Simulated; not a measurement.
Values are calculated unless marked as measured or tabulated.
The nobelium ion No2+, configuration [Rn] 5f14. Code: a radial shooting solver on a logarithmic mesh with Libxc functionals. Model: scalar-relativistic Kohn-Sham, PBE, spin-polarised, spherical densities, finite nucleus; Fermi nuclear charge, rms radius 5.9 fm (estimated from 0.836 A^(1/3) + 0.57 fm).

Radial electron density D(r) = 4 pi r^2 rho(r):

r (bohr)  D(r) (e/bohr)
0.002454          95.66
0.002857          107.7
0.003299          119.1
0.00381           129.7
0.004436          139.6
0.005123          146.9
0.005916          151.6
0.006832          153.2
0.007954          151.5
0.009186          147.0
0.01061           141.0
0.01235           135.0
0.01426           132.1
0.01647           134.2
0.01918           143.7
0.02215           159.1
0.02558           178.1
0.02954           195.7
0.03439           206.3
0.03971           204.7
0.04586           192.3
0.05339           174.8
0.06166           164.5
0.07121           168.0
0.0829            184.8
0.09574           200.6
0.1106            200.9
0.1277            180.6
0.1487            149.9
0.1717            132.9
0.1983            137.0
0.2308            150.8
0.2666            150.0
0.3079            126.1
0.3584            89.50
0.4139            64.20
0.478             55.58
0.5521            55.78
0.6427            53.63
0.7422            45.91
0.8572            36.00
0.9979            26.99
1.152             20.57
1.331             15.37
1.549             10.54
1.789             6.645
2.067             3.704
2.387             1.798
2.779            0.7147
3.209            0.2535
3.706           0.07559
4.314           0.01723
4.982          0.003483

D(r) has 5 maxima, at r = 0.00683, 0.0364, 0.103, 0.248, 0.565 bohr, and minima at 0.0145, 0.0642, 0.179, 0.502 bohr, inside which lie 1.80, 10.70, 30.28, 63.46 electrons.

The run behind this took 0.3 s on one thread (processor not recorded).
